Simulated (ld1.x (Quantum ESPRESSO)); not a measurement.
**Scattering properties, ultrasoft potential for Au (Z = 79)**

gold (Au), ultrasoft, made with ld1.x (Quantum ESPRESSO) 7.5 (PBEsol, scalar-relativistic). Core [Kr] 4d10, reference 4f14 5s2 5p6 5d9 6s0 6p0 (charge +2). Waves: 5s (bound): rcut 1.25, rcutus 1.45 bohr; 6s (bound, empty): rcut 1.25, rcutus 1.45 bohr; 5p (bound): rcut 1.65, rcutus 2.10 bohr; 6p (bound, empty): rcut 1.65, rcutus 2.10 bohr; 5d (bound): rcut 1.40, rcutus 1.90 bohr; 5d channel at 0.85 Ry: rcut 1.40, rcutus 1.90 bohr; 4f (bound): rcut 0.85, rcutus 1.10 bohr; 4f channel at -3.1 Ry: rcut 0.85, rcutus 1.10 bohr. Local part: all-electron potential smoothed inside 0.95 bohr (lloc = -2). Core correction: none. Augmentation charge: built from norm-conserving waves at rcut, not smoothed further.

The phase is arctan(r·u′/u) with u = r·R(r), unwrapped; energies in Ry, scanned from -12 to 5 Ry. A pole is an energy at which the radial function vanishes at the test radius. The pseudo phase is shifted by a multiple of π to meet the all-electron one at the reference energy, and phase errors are pseudo minus all-electron; the curves can meet again beyond the range given. Levels narrower than the energy grid can be missing from the lists of poles.

```
channel  radius (bohr)  reference energy (Ry)  poles, all-electron        poles, pseudo  unbroken range about the reference energy with phases within 0.05 rad  phase error 1 Ry above the reference energy (rad)
      s           2.31                  -1.67          -9.53, 1.37  -10.26, -9.53, 3.27                                       not even at the reference energy                                             +0.497
      p           2.31                  -1.07          -5.88, 3.58                -5.88                                       not even at the reference energy                                             +1.523
      d           2.31                  -2.01                -1.45                -1.45                                                        the whole range                                             -0.000
      f           2.31                  -7.56          -7.58, 3.13          -7.58, 1.99                                                              below 0.5                                             +0.000
```

A Bessel basis up to 400 Ry misses an occupied level by 2.74 Ry, so cutoffs and ghosts were not judged. Its overlap operator is not positive definite in a basis up to 400 Ry (lowest eigenvalue d -0.20), so the file is unfit for use: the generalised eigenproblem breaks down once the basis is large enough, and its test numbers describe a broken file.

Phases in the s channel:

```
E (Ry)  all-electron  pseudo
-12.00         1.427   4.568
-11.76         1.425   4.566
-11.52         1.423   4.563
-11.28         1.420   4.560
-11.04         1.417   4.557
-10.80         1.414   4.552
-10.56         1.411   4.545
-10.32         1.406   4.505
-10.08         1.399   1.415
 -9.84         1.385   1.393
 -9.60         1.092   1.110
 -9.36        -1.708  -1.704
 -9.12        -1.726  -1.723
 -8.88        -1.734  -1.731
 -8.64        -1.740  -1.737
 -8.40        -1.745  -1.742
 -8.16        -1.750  -1.747
 -7.92        -1.755  -1.751
 -7.68        -1.760  -1.756
 -7.44        -1.765  -1.761
 -7.20        -1.771  -1.766
 -6.96        -1.777  -1.772
 -6.72        -1.783  -1.778
 -6.48        -1.790  -1.784
 -6.24        -1.797  -1.790
 -6.00        -1.805  -1.798
 -5.76        -1.814  -1.806
 -5.52        -1.824  -1.814
 -5.28        -1.836  -1.824
 -5.04        -1.848  -1.835
 -4.80        -1.863  -1.847
 -4.56        -1.880  -1.860
 -4.32        -1.899  -1.875
 -4.08        -1.923  -1.893
 -3.84        -1.951  -1.913
 -3.60        -1.986  -1.937
 -3.36        -2.031  -1.966
 -3.12        -2.089  -2.001
 -2.88        -2.168  -2.045
 -2.64        -2.281  -2.100
 -2.40        -2.449  -2.172
 -2.16        -2.706  -2.270
 -1.92        -3.079  -2.407
 -1.68        -3.511  -2.602
 -1.44        -3.872  -2.875
 -1.20        -4.118  -3.220
 -0.96        -4.279  -3.573
 -0.72        -4.388  -3.861
 -0.48        -4.465  -4.069
 -0.24        -4.523  -4.215
  0.00        -4.568  -4.319
  0.24        -4.604  -4.395
  0.48        -4.633  -4.454
  0.72        -4.658  -4.500
  0.96        -4.680  -4.537
  1.20        -4.700  -4.568
  1.44        -4.717  -4.593
  1.68        -4.733  -4.616
  1.92        -4.748  -4.635
  2.16        -4.763  -4.652
  2.40        -4.777  -4.667
  2.64        -4.791  -4.681
  2.88        -4.805  -4.694
  3.12        -4.819  -4.706
  3.36        -4.834  -4.717
  3.60        -4.849  -4.727
  3.84        -4.866  -4.737
  4.08        -4.884  -4.747
  4.32        -4.904  -4.756
  4.56        -4.927  -4.765
  4.80        -4.954  -4.774
```

Time and hardware: the calculation behind this took 12 s of wall time on one thread (processor not recorded).
